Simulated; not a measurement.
Results at the PBE0-D4/def2-TZVP geometry: LUMO energy (PBE/def2-TZVPP) -3.54 eV; LUMO energy (PBE0/def2-TZVPP) -2.92 eV; LUMO energy (B3LYP/def2-TZVPP) -3.10 eV.

Each molecule was computed in one conformer, which needn't be the lowest.

Question: Which molecule gave them?
A. `C[O][Mo]([F])(=[S])([O]C)[O]C`
B. `C[N]=[Mo](=[O])([OH])[Cl]`
C. `[O]=[Mo]([OH])([OH])([OH])[F]`
D. `[NH]=[Mo](=[NH])([OH])[OH]`

Answer: A. The others give `[O]=[Mo]([OH])([OH])([OH])[F]`: -4.26, -3.60, -3.84; `[NH]=[Mo](=[NH])([OH])[OH]`: -2.01, -1.25, -1.49; `C[N]=[Mo](=[O])([OH])[Cl]`: -2.86, -2.16, -2.38.

B3LYP here is the variant with VWN-RPA as its local correlation; programs differ in this.

Wall-clock times of runs on species here: PBE0-D4/def2-TZVP vibrational analysis (3 runs), 1.9 to 2.2 min each. They ran on 4 to 8 threads of Arm Neoverse V1 or Arm Neoverse V2. Shared hosts; development build.
